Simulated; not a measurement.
## Ligand exchange: C2H3N + Sn(CH3)(SH) → C2H2S + Sn(CH3)(NH2)

Species: C2H3N `C#CN`, singlet; Sn(CH3)(SH), singlet; C2H2S (ethynethiol) `C#CS`, singlet; Sn(CH3)(NH2), singlet. The partners trade NH2 for SH: C–NH2 and Sn–SH bonds give way to C–SH and Sn–NH2.

Shapes, held fixed at every level: PBE0-D4/def2-TZVP. Flexible molecules stand in one conformer, not always the lowest. Programs: an electronic-structure code. The zero-point and thermal change to 298 K, harmonic and unscaled (PBE0-D4/def2-TZVP), is -3.4 kJ/mol.

(1) Estimate ΔH(298 K) of this reaction.

Answers

(1) The highest level, CCSD(T)/def2-TZVPP, gives ΔH(298 K) = +37.9 kJ/mol; the levels span +37.9 to +58.3. The column of differences is taken from that level and isn't an error. No measured value is set beside it here. For atoms past krypton def2 sets carry core potentials with scalar relativity. Outer-core shells of Sn are correlated in most correlated rows, in sets that cover them unevenly. CCSD(T)/def2-TZVPP lies outside the range of all other levels here, so it shouldn't be taken on trust. Core time is wall time times threads, on shared x86 and Arm servers, and rough.

```tsv
level	kind	ΔH(298 K) (kJ/mol)	less CCSD(T)/def2-TZVPP	core time (sum over the molecules)
HF/def2-TZVPP	Hartree–Fock	+58.3	+20.4	–
BHLYP-D4/def2-TZVPP	global hybrid	+55.0	+17.1	13 s
wB97X-V/def2-TZVPP	range-separated hybrid	+45.9	+8.0	34 s
B2PLYP/def2-TZVPP	double hybrid	+42.6	+4.7	22 s
CCSD(T)/def2-SVP	coupled cluster or CI	+51.8	+13.9	12 s
CCSD/def2-SVP	coupled cluster or CI	+55.0	+17.1	–
CCSD(T)/def2-TZVPP	coupled cluster or CI	+37.9	0.0	2.5 min
```

Time and hardware: 24 timed runs behind this (inputs of 5 to 8 atoms) took 0.4 to 75 s of wall time each (median 3.2 s), on 2 threads (processor not recorded). Of these: CCSD(T)/def2-SVP single point (4 runs), 0.4 to 2.8 s each; BHLYP-D4/def2-TZVPP single point (4 runs), 0.65 to 2.1 s each; CCSD(T)/def2-TZVPP single point (4 runs), 3.3 to 42 s each; PBE0-D4/def2-TZVP vibrational analysis (4 runs), 15 to 75 s each. Each time covers all that its run computed. The program was a development build.
